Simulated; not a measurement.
Results of a calculation; reference values are marked as such.
Es3+, 96 electrons, occupied as [Rn] 5f8 7p2 (not the ground configuration). Level of theory: scalar-relativistic Kohn-Sham, PBEsol, spin-unpolarised, spherical densities, finite nucleus; Fermi nuclear charge, rms radius 5.85 fm (estimated from 0.836 A^(1/3) + 0.57 fm) (a radial shooting solver on a logarithmic mesh with Libxc functionals).

Radial electron density D(r) = 4 pi r^2 rho(r):

r (bohr),D(r) (e/bohr)
0.0005069,13.93
0.0005948,17.16
0.0006925,20.83
0.0008127,25.45
0.0009537,30.94
0.001119,37.40
0.001303,44.53
0.001529,53.14
0.001794,62.88
0.002089,73.13
0.002451,84.82
0.002876,97.10
0.003376,109.5
0.00393,120.8
0.004611,131.5
0.005412,139.9
0.0063,145.0
0.007393,146.8
0.008676,144.8
0.01018,139.7
0.01185,133.6
0.01391,128.5
0.01632,128.0
0.019,134.2
0.0223,148.4
0.02617,168.1
0.03071,187.3
0.03575,198.1
0.04195,196.3
0.04923,182.1
0.05731,165.6
0.06726,157.7
0.07893,166.7
0.09262,185.3
0.1078,194.4
0.1265,180.8
0.1485,149.8
0.1729,127.0
0.2029,126.9
0.2381,141.2
0.2794,141.7
0.3252,117.6
0.3817,81.52
0.4479,57.52
0.5214,50.88
0.6119,49.37
0.7181,43.26
0.8427,33.30
0.981,24.89
1.151,18.67
1.351,13.66
1.573,9.084
1.846,4.954
2.166,2.358
2.542,1.290
2.959,1.033
3.472,0.8750
4.075,0.5831
4.744,0.2867
5.567,0.09448
6.533,0.02073
7.666,0.002838
8.924,0.0002614

D(r) has 4 maxima, at r = 0.00733, 0.0381, 0.107, 0.260 bohr, and minima at 0.0153, 0.0673, 0.187 bohr, inside which lie 1.82, 10.76, 30.27 electrons.

Cost: the calculation behind this needed 0.14 s of wall time on one thread (processor not recorded).
